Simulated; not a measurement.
A set of 12 reactions (group exchange), with CCSD(T)/CBS values in kJ/mol:

```tsv
reaction	ΔE
`[AlH2][S]BS` + `C=CF` → `C=C(F)BS` + `[AlH2][SH]`	33.9
`[GeH3][CH]=[Se]` + `C/N=C\F` → `C/N=[CH]\[GeH3]` + `FC=[Se]`	32.9
`CC[SiH2]N` + `ClCC(Cl)Cl` → `N[SiH2]C(Cl)Cl` + `CCCCl`	-10.3
`BCOCO` + `CC[SiH2]S` → `BC(C)[SiH2]S` + `COCO`	-13.4
`O[Si](O)(O)O` + `BOC(C)F` → `BO[Si](O)(O)O` + `CC(O)F`	7.6
`N=C(F)CCl` + `N[SiH2]S` → `N[SiH](S)CCl` + `N=CF`	-28.2
`[SiH3][NH][AlH][SiH2]Cl` + `ClCI` → `[SiH3][NH][AlH][Cl]` + `Cl[SiH2]CI`	-248.1
`[CH3][Zn][TeH]` + `CC(O)CO` → `[CH3][Zn][Te]C` + `OCCO`	22.6
`NC[SiH2]Cl` + `[SH][GeH2][Cl]` → `Cl[SiH2][GeH2][Cl]` + `NCS`	82.3
`NBO[SiH2]F` + `CC(F)(F)CF` → `CC(F)(F)[SiH2]F` + `NBOCF`	180.9
`C[Te]B(O)O` + `CCI` → `OB(O)CI` + `C[Te]C`	35.5
`CC#CCCC` + `C[S][AlH2]` → `CCC[S][AlH2]` + `CC#CC`	-6.2
```

Program: an electronic-structure code. Geometries: PBE0-D4/def2-TZVP. ΔE: electronic, gas phase. CBS: MP2 limit from def2 TZ/QZ plus the TZ coupled-cluster correction, frozen cores. This one scheme is used for every species. Double bonds are as drawn, so ΔE can hold a change between cis and trans. Functionals use def2-TZVPP. B3LYP here is the variant with VWN-RPA as its local correlation; programs differ in this. def2 core potentials past Kr. For Ge, I, Se, Te outer-core shells are correlated without core-valence functions, which leaves a few kJ/mol of doubt a bond. Scalar relativity is left out up to krypton. One conformer a species, not always the lowest.

Q: Give the mean, mean absolute and largest difference (level minus CCSD(T)/CBS, kJ/mol) for: PBE-D4, r2SCAN-D4, PBE0-D4, ωB97X-V, r2SCAN, B3LYP, HF/def2-TZVPP, CCSD/def2-TZVPP, HF/def2-QZVPP, MP2/def2-QZVPP, SCS-MP2/def2-QZVPP, HF/CBS(def2), MP2/CBS(def2), CCSD/CBS(def2). (An estimate is asked.)

A: The calculation gave: 
```tsv
level	mean	mean absolute	largest
PBE-D4	-1.6	7.3	29.8
r2SCAN-D4	-0.5	2.9	-7.9
PBE0-D4	0.1	4.2	16.6
ωB97X-V	0.7	3.2	-9.4
r2SCAN	-0.3	3.0	-7.5
B3LYP	-0.2	4.9	-11.4
HF/def2-TZVPP	3.4	8.6	18.2
CCSD/def2-TZVPP	1.5	2.4	5.4
HF/def2-QZVPP	3.2	8.8	18.1
MP2/def2-QZVPP	0.6	3.8	-12.5
SCS-MP2/def2-QZVPP	0.8	2.5	-7.4
HF/CBS(def2)	3.2	8.8	18.0
MP2/CBS(def2)	0.2	3.9	-13.1
CCSD/CBS(def2)	0.5	1.7	3.4
```

The largest T1 diagnostic in the set is 0.016, for `FC=[Se]` (customary mark 0.02).

CCSD(T)/CBS is a level of theory with its own doubt, and the functionals carry their triple-zeta basis error, so these figures describe this set and don't rank the functionals.

Wall-clock times of runs on species here (4 to 16 atoms): PBE-D4/def2-TZVPP single point (48 runs), 0.8 to 11 s each on 2 to 4 threads, plus one NVIDIA H100 GPU for one of the runs; wB97X-V/def2-TZVPP single point (48 runs), 2.4 to 18 s each on 2 to 4 threads, plus one NVIDIA H100 GPU for one of the runs; PBE0-D4/def2-TZVP relaxation (48 runs), 7 s to 1.9 min each on 2 to 4 threads, plus one NVIDIA H100 GPU for one of the runs; PBE0-D4/def2-TZVP vibrational analysis (36 runs), 18 s to 4.1 min each on 2 to 4 threads, plus one NVIDIA H100 GPU for one of the runs. They ran on various AMD EPYC, Arm Neoverse and Intel Xeon processors (where recorded). Some hosts and some GPUs were shared with other jobs. The program was a development build.
